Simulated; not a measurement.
The numbers below are computed, except where a source is named.
Og, configuration [Rn] 5f14 6d10 7s2 7p6 (a chosen configuration; the ground configuration is not known). Level of theory: scalar-relativistic Kohn-Sham, PBE, spin-unpolarised, spherical densities, finite nucleus; Fermi nuclear charge, rms radius 6.14 fm (estimated from 0.836 A^(1/3) + 0.57 fm) (a radial shooting solver on a logarithmic mesh with Libxc functionals).

Unscreened Slater integrals over Kohn-Sham orbitals (cm^-1).

integral,value
"F0(7p,7p)",73561
"F2(7p,7p)",39799
"F0(7p,7s)",85492
"G1(7p,7s)",39899
"F0(7p,6d)",90356
"F2(7p,6d)",30706
"G1(7p,6d)",11648
"G3(7p,6d)",9835.1
"F0(7p,6p)",92946
"F2(7p,6p)",23245
"G0(7p,6p)",3401.6
"G2(7p,6p)",4807.7
"F0(7s,7s)",110250
"F0(7s,6d)",124290
"G2(7s,6d)",40622
"F0(7s,6p)",131580
"G1(7s,6p)",17551
"F0(6d,6d)",152120
"F2(6d,6d)",82220
"F4(6d,6d)",56036
"F0(6d,6p)",169380
"F2(6d,6p)",86653
"G1(6d,6p)",99655
"G3(6d,6p)",63493
"F0(6p,6p)",197060
"F2(6p,6p)",108270

The calculation behind this needed 0.22 s of wall time on one thread (processor not recorded).
